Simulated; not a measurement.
The francium ion Fr24+, configuration [Kr] 4d10 4f13 5s2 5p1 5f1 (not the ground configuration). Calculated with a radial shooting solver on a logarithmic mesh with Libxc functionals: scalar-relativistic Kohn-Sham, PBEsol, spin-unpolarised, spherical densities, finite nucleus; Fermi nuclear charge, rms radius 5.6951 fm.

Radial electron density D(r) = 4 pi r^2 rho(r):

```
   r/bohr * D(r) (the largest magnitude, 167, reaches the edge; | marks zero)
0.0005785 |  *
0.0006627 |  *
0.0007593 |   *
0.0008699 |   *
0.0009887 |    *
 0.001133 |     *
 0.001298 |       *
 0.001487 |        *
 0.001703 |          *
 0.001952 |            *
 0.002218 |              *
 0.002541 |                 *
 0.002911 |                   *
 0.003336 |                      *
 0.003821 |                         *
 0.004378 |                             *
 0.004976 |                               *
 0.005701 |                                  *
 0.006531 |                                     *
 0.007483 |                                      *
 0.008573 |                                        *
 0.009822 |                                        *
  0.01125 |                                       *
  0.01279 |                                      *
  0.01465 |                                     *
  0.01679 |                                   *
  0.01923 |                                   *
  0.02204 |                                    *
  0.02525 |                                      *
  0.02869 |                                          *
  0.03287 |                                               *
  0.03766 |                                                   *
  0.04315 |                                                      *
  0.04943 |                                                      *
  0.05664 |                                                   *
  0.06437 |                                               *
  0.07375 |                                           *
  0.08449 |                                          *
   0.0968 |                                             *
   0.1109 |                                                 *
   0.1271 |                                                   *
   0.1444 |                                                 *
   0.1654 |                                           *
   0.1895 |                                   *
   0.2172 |                              *
   0.2488 |                              *
    0.285 |                                 *
   0.3266 |                                  *
   0.3712 |                                *
   0.4252 |                         *
   0.4872 |                 *
   0.5582 |           *
   0.6395 |      *
   0.7326 |   *
   0.8327 |  *
    0.954 | *
    1.093 |*
    1.252 *
    1.435 *
    1.644 *
    1.868 *
     2.14 *
    2.452 *
```

D(r) has 4 maxima, at r = 0.00951, 0.0456, 0.128, 0.321 bohr, and minima at 0.0189, 0.0818, 0.232 bohr, inside which lie 1.86, 10.96, 30.29 electrons.

Timing: the calculation behind this took 0.18 s (wall time) on one thread of Arm Neoverse N1. The host was shared with other jobs, which can slow a run.
